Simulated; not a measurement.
Values are calculated unless marked as measured or tabulated.
Correlation energies from several functionals, in hartree. Species: No [Rn] 5f14 7s2; Eu61+ [He]; Sr2+ [Kr]; Am2+ [Rn] 5f7; Ce48+ [Ne]. Level of theory: non-relativistic Kohn-Sham, exchange-only PBE, spin-polarised, spherical densities, point nucleus (a radial shooting solver on a logarithmic mesh with Libxc functionals). Every spin shell is full or empty, so the densities are truly spherical. Functionals are evaluated on that one density, not self-consistently.

[
 {"functional": "PW92", "No": "-10.970", "Eu61+": "-0.31105", "Sr2+": "-3.3781", "Am2+": "-9.9546", "Ce48+": "-1.3498"},
 {"functional": "VWN5", "No": "-11.013", "Eu61+": "-0.31163", "Sr2+": "-3.3934", "Am2+": "-9.9941", "Ce48+": "-1.3537"},
 {"functional": "PZ", "No": "-10.984", "Eu61+": "-0.31280", "Sr2+": "-3.3762", "Am2+": "-9.9583", "Ce48+": "-1.3556"},
 {"functional": "Wigner", "No": "-5.5262", "Eu61+": "-0.11226", "Sr2+": "-1.9261", "Am2+": "-4.9721", "Ce48+": "-0.55862"},
 {"functional": "Chachiyo", "No": "-10.860", "Eu61+": "-0.31038", "Sr2+": "-3.3309", "Am2+": "-9.8445", "Ce48+": "-1.3434"},
 {"functional": "PBE", "No": "-6.6113", "Eu61+": "-0.048178", "Sr2+": "-1.8140", "Am2+": "-5.9376", "Ce48+": "-0.44633"},
 {"functional": "PBEsol", "No": "-7.3589", "Eu61+": "-0.063116", "Sr2+": "-2.0707", "Am2+": "-6.6230", "Ce48+": "-0.53641"},
 {"functional": "LYP", "No": "-5.6491", "Eu61+": "-0.050308", "Sr2+": "-1.7928", "Am2+": "-5.1156", "Ce48+": "-0.49498"},
 {"functional": "PW91", "No": "-7.0689", "Eu61+": "-0.078217", "Sr2+": "-1.9696", "Am2+": "-6.3603", "Ce48+": "-0.55615"},
 {"functional": "AM05", "No": "-10.391", "Eu61+": "-0.27090", "Sr2+": "-3.1257", "Am2+": "-9.4168", "Ce48+": "-1.2238"},
 {"functional": "SCAN", "No": "-6.6865", "Eu61+": "-0.045882", "Sr2+": "-1.8046", "Am2+": "-5.9915", "Ce48+": "-0.43809"}
]

Cost: 5 timed runs behind this took 0.06 to 0.41 s of wall time each (median 0.2 s), on one thread (processor not recorded).
